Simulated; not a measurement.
Ta III, 71 electrons, occupied as [Kr] 4d10 4f14 5p6 5d3 6p2 (not the ground configuration).

All-electron calculation, Dirac Kohn-Sham, PBEsol, spin-unpolarised, spherical densities, finite nucleus; open shells fill j = l - 1/2 first; Fermi nuclear charge, rms radius 5.3507 fm. Program: a radial shooting solver on a logarithmic mesh with Libxc functionals.

Energy parts (eV):
| part | energy |
|---|---|
| total | -424830.04 |
| kinetic | 476613.16 |
| electron-nucleus | -1057321.71 |
| Hartree | 164350.45 |
| exchange-correlation | -8471.95 |

Orbitals (lengths in bohr, moments of r in powers of bohr; <r^-3> diverges for s and p1/2; r(90%) holds 90 % of the orbital's charge):
orbital	occ.	eigenvalue (eV)	<r^2>	<r^4>	<r^-3>	r(90%)	small-component weight
1s1/2	2	-67263.25	0.0004791	6.215e-07	-	0.0340	7.55e-02
2s1/2	2	-11576.95	0.007321	0.00009349	-	0.122	1.71e-02
2p1/2	2	-11068.93	0.005234	0.00005643	-	0.108	1.72e-02
2p3/2	4	-9799.427	0.006437	0.00008126	15570	0.118	1.55e-02
3s1/2	2	-2676.450	0.04790	0.003470	-	0.301	5.60e-03
3p1/2	2	-2449.990	0.04399	0.003068	-	0.292	5.55e-03
3p3/2	4	-2176.712	0.05062	0.004021	3501	0.313	5.08e-03
3d3/2	4	-1793.110	0.03933	0.002744	604.1	0.285	4.97e-03
3d5/2	6	-1733.555	0.04115	0.002980	516.2	0.291	4.84e-03
4s1/2	2	-571.2034	0.2380	0.08238	-	0.660	1.84e-03
4p1/2	2	-477.7704	0.2459	0.09041	-	0.676	1.75e-03
4p3/2	4	-414.8091	0.2819	0.1188	806.5	0.724	1.57e-03
4d3/2	4	-260.9659	0.3093	0.1547	121.4	0.775	1.38e-03
4d5/2	6	-249.3910	0.3229	0.1687	101.6	0.792	1.33e-03
5p1/2	2	-74.5572	1.572	3.712	-	1.71	3.50e-04
5p3/2	4	-64.9310	1.826	5.017	122.1	1.84	3.05e-04
4f5/2	6	-57.7598	0.4839	0.5431	18.06	1.03	9.26e-04
4f7/2	8	-55.7423	0.4993	0.5808	17.22	1.05	9.06e-04
5d3/2	3	-27.6522	3.356	18.89	10.73	2.58	1.70e-04
5d5/2	0	-26.6513	3.529	20.88	8.867	2.65	1.62e-04
6p1/2	2	-16.8233	10.62	164.3	-	4.42	5.92e-05
6p3/2	0	-15.4852	12.04	209.9	17.28	4.70	5.31e-05

The highest occupied level is 6p1/2 at -16.823 eV. The configuration is held as typed, so some empty levels lie below it. Summed over all electrons, <r^2> = 54.76 bohr^2, which gives a Langevin (diamagnetic) susceptibility term of -43.4 x 10^-6 cm^3/mol. The density falls to 0.001 e/bohr^3 at r = 4.50 bohr. The electron density at the nucleus is 1.309e+06 e/bohr^3.

Run on one thread of a shared host, so times are rough (AMD EPYC 7R43 64-Core Processor): 0.16 s of CPU time, 0.16 s wall, 16 iterations on 2299 mesh points.
